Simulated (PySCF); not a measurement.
H$_{8}$N$_{3}$Si$_{3}$, charge +1, singlet, geometry from GFN2-xTB (a state made from the parent by changing its charge); BHANDHLYP/STO-3G (PySCF).

PySCF was given this input:
```python
from pyscf import gto, scf, dft

mol = gto.M(
    atom='''
N     0.62299801   -1.54036233    0.08250806
Si    1.73964170   -0.32533015   -0.18897763
N     1.11405294    1.22550422   -0.16891072
Si   -0.60285170    1.73300251    0.00928528
N    -1.49639650    0.25526403   -0.12757313
Si   -1.16019011   -1.39605226    0.27350873
H     0.95028882   -2.49475643    0.13332461
H     3.13092010   -0.59443914   -0.43434845
H     1.74763573    2.00385493   -0.28412092
H    -0.88752388    2.57630217   -1.14445312
H    -0.67403132    2.35717295    1.32784228
H    -2.47003439    0.41044644   -0.34095973
H    -1.73856370   -2.26547213   -0.74299525
H    -1.41567068   -1.73863140    1.67011209
''',
    basis='sto-3g',
    charge=1,
    verbose=4,
)

mf = dft.RKS(mol)
mf.xc = 'bhandhlyp'
mf.grids.atom_grid = (99, 590)
mf.grids.prune = None
mf.kernel()
```

It wrote (shortened):

```
PySCF version 2.14.0

[INPUT] verbose = 4
[INPUT] num. atoms = 14
[INPUT] num. electrons = 70
[INPUT] charge = 1
[INPUT] spin (= nelec alpha-beta = 2S) = 0
[INPUT] symmetry False subgroup None
[INPUT] Mole.unit = angstrom
[INPUT] Symbol           X                Y                Z      unit          X                Y                Z       unit  Magmom
[INPUT]  1 N      0.622998010000  -1.540362330000   0.082508060000 AA    1.177295615049  -2.910862936297   0.155917636469 Bohr   0.0
[INPUT]  2 Si     1.739641700000  -0.325330150000  -0.188977630000 AA    3.287446367873  -0.614784883564  -0.357115964369 Bohr   0.0
[INPUT]  3 N      1.114052940000   1.225504220000  -0.168910720000 AA    2.105254944867   2.315867340299  -0.319195000303 Bohr   0.0
[INPUT]  4 Si    -0.602851700000   1.733002510000   0.009285280000 AA   -1.139224606728   3.274900117084   0.017546636190 Bohr   0.0
[INPUT]  5 N     -1.496396500000   0.255264030000  -0.127573130000 AA   -2.827779558758   0.482379106153  -0.241078276554 Bohr   0.0
[INPUT]  6 Si    -1.160190110000  -1.396052260000   0.273508730000 AA   -2.192441560329  -2.638156426980   0.516856592378 Bohr   0.0
[INPUT]  7 H      0.950288820000  -2.494756430000   0.133324610000 AA    1.795785609036  -4.714406400198   0.251946998564 Bohr   0.0
[INPUT]  8 H      3.130920100000  -0.594439140000  -0.434348450000 AA    5.916581506896  -1.123327172322  -0.820799613129 Bohr   0.0
[INPUT]  9 H      1.747635730000   2.003854930000  -0.284120920000 AA    3.302552895204   3.786737011059  -0.536910725059 Bohr   0.0
[INPUT] 10 H     -0.887523880000   2.576302170000  -1.144453120000 AA   -1.677177062211   4.868505515423  -2.162702959204 Bohr   0.0
[INPUT] 11 H     -0.674031320000   2.357172950000   1.327842280000 AA   -1.273734594179   4.454411303733   2.509258245818 Bohr   0.0
[INPUT] 12 H     -2.470034390000   0.410446440000  -0.340959730000 AA   -4.667688515357   0.775631360403  -0.644320509206 Bohr   0.0
[INPUT] 13 H     -1.738563700000  -2.265472130000  -0.742995250000 AA   -3.285409243110  -4.281121868535  -1.404057534353 Bohr   0.0
[INPUT] 14 H     -1.415670680000  -1.738631400000   1.670112090000 AA   -2.675229867777  -3.285537177569   3.156054447425 Bohr   0.0

nuclear repulsion = 458.306940387727
number of shells = 32
number of NR pGTOs = 150
number of NR cGTOs = 50
basis = sto-3g
ecp = {}

******** <class 'pyscf.dft.rks.RKS'> ********
method = RKS
initial guess = minao
damping factor = 0
level_shift factor = 0
DIIS = <class 'pyscf.scf.diis.CDIIS'>
diis_start_cycle = 1
diis_space = 8
diis_damp = 0
SCF conv_tol = 1e-09
SCF conv_tol_grad = None
SCF max_cycles = 50
direct_scf = True
direct_scf_tol = 1e-13
XC library pyscf.dft.libxc version 7.1.2
    S. Lehtola, C. Steigemann, M. J. T. Oliveira, and M. A. L. Marques,  SoftwareX 7, 1–5 (2018)
XC functionals = bhandhlyp
    A. D. Becke,  J. Chem. Phys. 98, 1372 (1993)
    Defined through Gaussian implementation.
radial grids:
    Treutler-Ahlrichs [JCP 102, 346 (1995); DOI:10.1063/1.469408] (M4) radial grids

becke partition: Becke, JCP 88, 2547 (1988); DOI:10.1063/1.454033
pruning grids: None
grids dens level: 3
symmetrized grids: False
atomic radii adjust function: <function treutler_atomic_radii_adjust>
User specified grid scheme (99, 590)
small_rho_cutoff = 0
Set gradient conv threshold to 3.16228e-05
Initial guess from minao.
tot grids = 817744
init E= -1025.69090278398
  HOMO = -0.331247095309319  LUMO = -0.00410672936347761  gap/eV = 8.90194
cycle= 1 E= -1025.02311611385  delta_E= 0.668  |g|= 0.705  |ddm|= 4.68
  HOMO = -0.218679406453115  LUMO = -0.0540616506775474  gap/eV = 4.47948
cycle= 2 E= -1025.06781888358  delta_E= -0.0447  |g|= 0.64  |ddm|= 1.85
  HOMO = -0.349083540370423  LUMO = -0.0752570620162206  gap/eV = 7.45120
cycle= 3 E= -1025.19532844704  delta_E= -0.128  |g|= 0.0437  |ddm|= 0.884
  HOMO = -0.360062526846827  LUMO = -0.069589623930237  gap/eV = 7.90417
cycle= 4 E= -1025.1959167395  delta_E= -0.000588  |g|= 0.0171  |ddm|= 0.0863
  HOMO = -0.355504621589538  LUMO = -0.0686805728707991  gap/eV = 7.80488
cycle= 5 E= -1025.1960113652  delta_E= -9.46e-05  |g|= 0.00258  |ddm|= 0.0273
  HOMO = -0.356785289241416  LUMO = -0.0687220590905214  gap/eV = 7.83860
cycle= 6 E= -1025.19601408918  delta_E= -2.72e-06  |g|= 0.000254  |ddm|= 0.00523
  HOMO = -0.356720034307726  LUMO = -0.0687852054330447  gap/eV = 7.83511
cycle= 7 E= -1025.19601413115  delta_E= -4.2e-08  |g|= 0.000133  |ddm|= 0.000866
  HOMO = -0.356716829651842  LUMO = -0.0687881324036501  gap/eV = 7.83494
cycle= 8 E= -1025.19601413674  delta_E= -5.59e-09  |g|= 5.22e-05  |ddm|= 0.00026
  HOMO = -0.356717217870515  LUMO = -0.0687885730424443  gap/eV = 7.83494
cycle= 9 E= -1025.19601413785  delta_E= -1.12e-09  |g|= 2.51e-06  |ddm|= 0.000108
  HOMO = -0.356717555617379  LUMO = -0.0687880323383236  gap/eV = 7.83496
cycle= 10 E= -1025.19601413786  delta_E= -7.28e-12  |g|= 5.18e-07  |ddm|= 1.06e-05
  HOMO = -0.356717551376815  LUMO = -0.0687879913514584  gap/eV = 7.83496
Extra cycle  E= -1025.19601413786  delta_E= 1.82e-12  |g|= 1.75e-07  |ddm|= 1.69e-06
converged SCF energy = -1025.19601413786
```
